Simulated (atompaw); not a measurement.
**What one change does to a pseudopotential (Ac (Z = 89), PAW (atompaw))**

| Item | Value |
| --- | --- |
| Element | Ac (Z = 89) |
| Generator | atompaw 4.2.0.5 |
| Type | PAW |
| Functional | PBEsol |
| Relativity | scalar-relativistic |
| Frozen core | [Xe] 4f14 5d10 6s2 |
| Valence charge | 9 |
| Reference configuration | 5f0 6p6 6d1 7s1 7p0 (charge +1) |
| Partial waves | 7s (bound): rc 3.00 bohr; 7s channel at 1 Ry: rc 3.00 bohr; 6p (bound): rc 3.00 bohr; 7p (bound, empty): rc 3.00 bohr; 6d (bound): rc 3.00 bohr; 6d channel at 1.5 Ry: rc 3.00 bohr; 5f (bound, empty): rc 3.00 bohr; 5f channel at 2.15 Ry: rc 3.00 bohr |
| Local potential | troulliermartins scheme with l = 4 at -0.5 Ry, radius 2.85 bohr |
| Core correction | smooth core density matched at 1.75 bohr |
| Augmentation charge | gaussian compensation charge, radius 2.45 bohr; PAW radius 3.00 bohr; waves and projectors: custom polynom vanderbiltortho |

All-electron outer shells of the reference configuration (PBEsol, scalar-relativistic, ld1.x):

| shell | level (eV) | outermost node (bohr) | outermost maximum (bohr) |
| --- | --- | --- | --- |
| 5d | -85.93 | 0.45 | 0.86 |
| 6s | -46.45 | 0.83 | 1.45 |
| 6p | -25.91 | 0.95 | 1.75 |
| 7s | -8.71 | 1.89 | 3.57 |
| 6d | -7.48 | 1.17 | 2.58 |
| 5f | -5.64 | 0.47 | 1.25 |
| 7p | -5.11 | 2.36 | 4.65 |

Change: reference 6p6 6d1 7s2 7p0; added wave 5f channel at -0.1 Ry: rc 3.00 bohr; removed wave 5f (bound): rc 3.00 bohr; removed wave 5f channel at 2.15 Ry: rc 3.00 bohr.

Cutoffs: the cutoffs (Ry, on a coarse ladder) from which the occupation-weighted sum of valence levels, in a spherical-Bessel basis at the reference potential, stays within 10 and 1 mRy of its value at 400 Ry; they do not see the model core or the augmentation charge, which bear on the density cutoff.

Problem. What does the change do?

Solution. The potential gets neither clearly harder nor softer (8 Ry and 15 Ry → 8 Ry and 15 Ry); both files keep a bound ghost (s); the range in which the f phases agree narrows (upper end 4.9 → -0.0).

| quantity | base | changed |
| --- | --- | --- |
| cutoff, loose | 8 Ry | 8 Ry |
| cutoff, tight | 15 Ry | 15 Ry |
| loose cutoff by channel (10 mRy a level) | s 6 Ry, p 6 Ry, d 8 Ry | s 6 Ry, p 6 Ry, d 6 Ry |
| bound ghosts | s | s |
| s: phases at 3.01 bohr within 0.05 rad from the reference energy up to (Ry; the scan ends near 5) | 3.9 | 4.2 |
| p: phases at 3.01 bohr within 0.05 rad from the reference energy up to (Ry; the scan ends near 5) | 5.0 | to the end of the scan |
| d: phases at 3.01 bohr within 0.05 rad from the reference energy up to (Ry; the scan ends near 5) | 3.4 | 3.6 |
| f: phases at 3.01 bohr within 0.05 rad from the reference energy up to (Ry; the scan ends near 5) | 4.9 | -0.0 |
| lowest overlap eigenvalue by channel | s 0.42, p 0.85, d 0.94, f 0.93 | s 0.49, p 0.86, d 0.95, f 1.00 |

Base: The cutoffs count occupied waves only; the empty 5f level needs 12 Ry at the loose tolerance. A true bound ghost makes a file unfit for plane-wave use even where its test errors are small: the radial tests pick states by their node count and pass the ghost by. The cutoffs see the waves, projectors and local potential, not the compensation charge or the core.

Time and hardware: of two timed runs behind this, the shorter took 8.6 s of wall time and the longer 24 s, on one thread (processor not recorded).
